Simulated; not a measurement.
# Nudged elastic band run: CH$_{4}$OSSi

input.yaml

```yaml
crystal:
  periodic: [false, false, false]
  atoms:
    - { symbol: C, position_ang: [-0.32036, 0.965583, 0.015102] }
    - { symbol: O, position_ang: [-0.728078, -0.015885, 0.944086] }
    - { symbol: Si, position_ang: [-0.387079, -1.645771, 1.183931] }
    - { symbol: S, position_ang: [1.036449, -2.155664, -0.428413] }
    - { symbol: H, position_ang: [0.781042, 1.126808, 0.043819] }
    - { symbol: H, position_ang: [-0.603853, 0.689214, -1.025608] }
    - { symbol: H, position_ang: [-0.816535, 1.925505, 0.264855] }
    - { symbol: H, position_ang: [1.130414, -0.946889, -1.053572] }
basis:
  gaussian: { orbitals: def2-SVP }
hamiltonian:
  xc: pbe
  dispersion: d4
neb:
  order_check: false
  images: 9
  f_tol: 0.05
  max_iterations: 60
  final_atoms:
    - { symbol: C, position_ang: [-0.37187991, 1.27407922, 0.09742742] }
    - { symbol: O, position_ang: [0.00097408, -0.07365611, -0.14634928] }
    - { symbol: Si, position_ang: [0.62735599, -1.09871614, 1.0562411] }
    - { symbol: S, position_ang: [0.87441902, -2.86584433, -0.20098839] }
    - { symbol: H, position_ang: [-0.20843111, 1.58253572, 1.15619344] }
    - { symbol: H, position_ang: [0.21845196, 1.94927704, -0.55775352] }
    - { symbol: H, position_ang: [-1.44707655, 1.41313044, -0.14407581] }
    - { symbol: H, position_ang: [0.39818652, -2.23790485, -1.31649495] }
  initial_path:
    images:
      - { positions_ang: [[-0.32036, 0.965583, 0.015102], [-0.728078, -0.015885, 0.944086], [-0.387079, -1.645771, 1.183931], [1.036449, -2.155664, -0.428413], [0.781042, 1.126808, 0.043819], [-0.603853, 0.689214, -1.025608], [-0.816535, 1.925505, 0.264855], [1.130414, -0.946889, -1.053572]] }
      - { positions_ang: [[-0.3332392, 0.92768701, -0.00962728], [-0.81595862, -0.03175264, 0.88521299], [-0.42317686, -1.63557586, 1.13354926], [1.13757485, -2.04497216, -0.29777281], [0.5789534, 0.99988759, -0.18942787], [-0.67157425, 0.90977573, -0.85002805], [-0.53749722, 1.74689082, 0.29007334], [1.15691791, -0.92903948, -1.01777958]] }
      - { positions_ang: [[-0.3461184, 0.88979102, -0.03435655], [-0.90383925, -0.04762028, 0.82633999], [-0.45927473, -1.62538071, 1.08316752], [1.2387007, -1.93428033, -0.16713262], [0.3768648, 0.87296717, -0.42267474], [-0.73929551, 1.13033745, -0.6744481], [-0.25845944, 1.56827663, 0.31529167], [1.18342182, -0.91118996, -0.98198717]] }
      - { positions_ang: [[-0.3589976, 0.85189503, -0.05908583], [-0.99171987, -0.06348792, 0.76746698], [-0.49537259, -1.61518557, 1.03278577], [1.33982656, -1.82358849, -0.03649243], [0.1747762, 0.74604676, -0.65592161], [-0.80701676, 1.35089918, -0.49886815], [0.02057835, 1.38966245, 0.34051001], [1.20992573, -0.89334044, -0.94619475]] }
      - { positions_ang: [[-0.37187681, 0.81399904, -0.0838151], [-1.07960049, -0.07935556, 0.70859397], [-0.53147046, -1.60499042, 0.98240403], [1.44095241, -1.71289665, 0.09414777], [-0.0273124, 0.61912634, -0.88916847], [-0.87473802, 1.57146091, -0.32328821], [0.29961613, 1.21104826, 0.36572835], [1.23642963, -0.87549092, -0.91040233]] }
      - { positions_ang: [[-0.38475601, 0.77610305, -0.10854438], [-1.16748111, -0.0952232, 0.64972096], [-0.56756832, -1.59479528, 0.93202229], [1.54207826, -1.60220482, 0.22478796], [-0.229401, 0.49220593, -1.12241534], [-0.94245927, 1.79202263, -0.14770826], [0.57865391, 1.03243408, 0.39094668], [1.26293354, -0.8576414, -0.87460992]] }
      - { positions_ang: [[-0.38218079, 0.87569829, -0.06735002], [-0.93379008, -0.09090978, 0.49050692], [-0.32858346, -1.49557945, 0.95686605], [1.40854641, -1.85493272, 0.13963269], [-0.22520702, 0.71027189, -0.66669359], [-0.71027702, 1.82347352, -0.22971731], [0.17350782, 1.10857335, 0.28394219], [1.08998414, -1.13369409, -0.96298692]] }
      - { positions_ang: [[-0.37960557, 0.97529352, -0.02615566], [-0.70009904, -0.08659636, 0.33129287], [-0.0895986, -1.39636362, 0.98170981], [1.27501456, -2.10766062, 0.05447742], [-0.22101304, 0.92833785, -0.21097183], [-0.47809478, 1.8549244, -0.31172636], [-0.23163827, 1.18471262, 0.17693769], [0.91703473, -1.40974678, -1.05136393]] }
      - { positions_ang: [[-0.37703035, 1.07488875, 0.0150387], [-0.466408, -0.08228295, 0.17207882], [0.14938627, -1.29714779, 1.00655358], [1.14148271, -2.36038852, -0.03067785], [-0.21681906, 1.1464038, 0.24474992], [-0.24591253, 1.88637528, -0.39373542], [-0.63678436, 1.2608519, 0.06993319], [0.74408533, -1.68579947, -1.13974094]] }
      - { positions_ang: [[-0.37445513, 1.17448398, 0.05623306], [-0.23271696, -0.07796953, 0.01286477], [0.38837113, -1.19793197, 1.03139734], [1.00795086, -2.61311643, -0.11583312], [-0.21262509, 1.36446976, 0.70047168], [-0.01373028, 1.91782616, -0.47574447], [-1.04193046, 1.33699117, -0.03707131], [0.57113592, -1.96185216, -1.22811794]] }
      - { positions_ang: [[-0.37187991, 1.27407922, 0.09742742], [0.00097408, -0.07365611, -0.14634928], [0.62735599, -1.09871614, 1.0562411], [0.87441902, -2.86584433, -0.20098839], [-0.20843111, 1.58253572, 1.15619344], [0.21845196, 1.94927704, -0.55775352], [-1.44707655, 1.41313044, -0.14407581], [0.39818652, -2.23790485, -1.31649495]] }
```

Run as:

```bash
$ dft run input.yaml --threads 1 --pin off --max-ram 2048MiB --backend cpu --events-out ev --progress --plain --runs-dir out
```

Output, in part (warnings, iteration lines, the closing report on the highest movable image, with atoms numbered from 0):

```
NEB end point (image 0): max|allowed force component| = 5.767e-3 eV/Å (the criterion of neb.relax_end_points is 1.000e-2)
NEB end point (image 10): max|allowed force component| = 5.295e-3 eV/Å (the criterion of neb.relax_end_points is 1.000e-2)
NEB iter   1: max|band force component| = 8.688e2 eV/Å  barrier→ = 220.0599 eV  barrier← = 220.0835 eV  Δτ_max = 0.1991 Å  (309 SCF iters)
NEB iter   2: max|band force component| = 3.410e2 eV/Å  barrier→ = 113.6789 eV  barrier← = 113.7025 eV  Δτ_max = 0.1979 Å  (300 SCF iters)
NEB iter   3: max|band force component| = 2.595e2 eV/Å  barrier→ = 65.1844 eV  barrier← = 65.2080 eV  Δτ_max = 0.1997 Å  (285 SCF iters)
NEB iter   4: max|band force component| = 1.182e2 eV/Å  barrier→ = 37.1789 eV  barrier← = 37.2025 eV  Δτ_max = 0.1994 Å  (294 SCF iters)
NEB iter   5: max|band force component| = 6.415e1 eV/Å  barrier→ = 21.7786 eV  barrier← = 21.8023 eV  Δτ_max = 0.1988 Å  (283 SCF iters)
NEB iter   6: max|band force component| = 3.228e1 eV/Å  barrier→ = 12.1301 eV  barrier← = 12.1538 eV  Δτ_max = 0.1970 Å  (286 SCF iters)
NEB iter   7: max|band force component| = 1.637e1 eV/Å  barrier→ = 7.3268 eV  barrier← = 7.3505 eV  Δτ_max = 0.1981 Å  (276 SCF iters)
NEB iter   8: max|band force component| = 8.990e0 eV/Å  barrier→ = 5.2780 eV  barrier← = 5.3017 eV  Δτ_max = 0.1992 Å  (280 SCF iters)
NEB iter   9: max|band force component| = 4.347e0 eV/Å  barrier→ = 4.2300 eV  barrier← = 4.2537 eV  Δτ_max = 0.1999 Å  (276 SCF iters)
NEB iter  10: max|band force component| = 3.180e0 eV/Å  barrier→ = 2.1418 eV  barrier← = 2.1654 eV  Δτ_max = 0.2000 Å  (280 SCF iters)
NEB iter  11: max|band force component| = 2.428e0 eV/Å  barrier→ = 0.8931 eV  barrier← = 0.9168 eV  Δτ_max = 0.2000 Å  (270 SCF iters)
NEB iter  12: max|band force component| = 1.480e0 eV/Å  barrier→ = 0.2497 eV  barrier← = 0.2734 eV  Δτ_max = 0.2000 Å  (296 SCF iters)
NEB iter  13: max|band force component| = 7.450e-1 eV/Å  barrier→ = 0.2457 eV  barrier← = 0.2694 eV  Δτ_max = 0.1983 Å  (267 SCF iters)
NEB iter  14: max|band force component| = 5.965e-1 eV/Å  barrier→ = 0.2346 eV  barrier← = 0.2583 eV  Δτ_max = 0.1990 Å  (267 SCF iters)
NEB iter  15: max|band force component| = 4.915e-1 eV/Å  barrier→ = 0.2205 eV  barrier← = 0.2442 eV  CI = image 4  Δτ_max = 0.1682 Å  (259 SCF iters)
NEB iter  16: max|band force component| = 3.375e-1 eV/Å  barrier→ = 0.2439 eV  barrier← = 0.2675 eV  CI = image 4  Δτ_max = 0.0542 Å  (268 SCF iters)
NEB iter  17: max|band force component| = 2.397e-1 eV/Å  barrier→ = 0.2407 eV  barrier← = 0.2643 eV  CI = image 4  Δτ_max = 0.0762 Å  (263 SCF iters)
NEB iter  18: max|band force component| = 1.327e-1 eV/Å  barrier→ = 0.2381 eV  barrier← = 0.2617 eV  CI = image 4  Δτ_max = 0.0918 Å  (248 SCF iters)
NEB iter  19: max|band force component| = 7.557e-2 eV/Å  barrier→ = 0.2346 eV  barrier← = 0.2582 eV  CI = image 4  Δτ_max = 0.1016 Å  (259 SCF iters)
NEB iter  20: max|band force component| = 1.119e-1 eV/Å  barrier→ = 0.2320 eV  barrier← = 0.2557 eV  CI = image 4  Δτ_max = 0.0509 Å  (261 SCF iters)
NEB iter  21: max|band force component| = 1.164e-1 eV/Å  barrier→ = 0.2297 eV  barrier← = 0.2533 eV  CI = image 4  Δτ_max = 0.0254 Å  (262 SCF iters)
NEB iter  22: max|band force component| = 9.418e-2 eV/Å  barrier→ = 0.2291 eV  barrier← = 0.2527 eV  CI = image 4  Δτ_max = 0.0255 Å  (248 SCF iters)
NEB iter  23: max|band force component| = 6.053e-2 eV/Å  barrier→ = 0.2285 eV  barrier← = 0.2522 eV  CI = image 4  Δτ_max = 0.0255 Å  (236 SCF iters)
NEB iter  24: max|band force component| = 3.947e-2 eV/Å  barrier→ = 0.2281 eV  barrier← = 0.2517 eV  CI = image 4  Δτ_max = 0.0194 Å  (230 SCF iters)
NEB iter  25: max|band force component| = 4.029e-2 eV/Å  barrier→ = 0.2278 eV  barrier← = 0.2515 eV  CI = image 4  Δτ_max = 0.0000 Å  (290 SCF iters)
Total energy: -21842.22490413 eV, -802.6869600350 hartree
Atom 0 at    -0.438952     1.163636    -0.024957 Å, force    -0.009609    -0.011285     0.004221 eV/Å
Atom 1 at    -0.542135    -0.173736     0.380766 Å, force     0.007254     0.010713    -0.004205 eV/Å
Atom 2 at     0.029828    -1.424538     1.326644 Å, force    -0.005397    -0.004142     0.001453 eV/Å
Atom 3 at     1.263519    -2.546731    -0.128456 Å, force     0.001778     0.000411     0.000887 eV/Å
Atom 4 at     0.502608     1.346376    -0.591341 Å, force    -0.000647     0.002202    -0.001901 eV/Å
Atom 5 at    -1.291014     1.413040    -0.691948 Å, force     0.001241     0.000631     0.002364 eV/Å
Atom 6 at    -0.466047     1.860574     0.843123 Å, force     0.004916     0.000929    -0.002713 eV/Å
Atom 7 at     1.034194    -1.695720    -1.169631 Å, force     0.000465     0.000541    -0.000106 eV/Å
Dipole moment:    -0.069506     0.521958    -0.188996 e Å
```

The run converged. The band force fell under the threshold earlier too, but the program's further tests of the path sent the band on. The profile has 2 maxima (images 4, 8) with wells between them (image 6): this band takes more than one step, which may be the mechanism or a detour left from its start path. A vibrational analysis at the climbing image gives one clearly imaginary mode, 172i cm⁻¹: a first-order saddle point.

Final band (atoms are numbered from 1 in the order of the input):

```csv
image,path coordinate (Å),energy (kJ/mol),dihedral C1–O2–Si3–S4 (°)
0,0.00,0.0,0
1,0.55,0.3,-2
2,1.10,2.7,-11
3,1.64,13.1,-40
4,2.19,22.0,-99
5,2.86,8.9,-148
6,3.52,-2.1,-177
7,4.18,-0.7,179
8,4.84,1.8,180
9,5.50,-0.2,-179
10,6.16,-2.3,180
```

Run time: 9.3 min on 1 thread of Arm Neoverse V1 (shared host), peak memory 0.11 GiB.
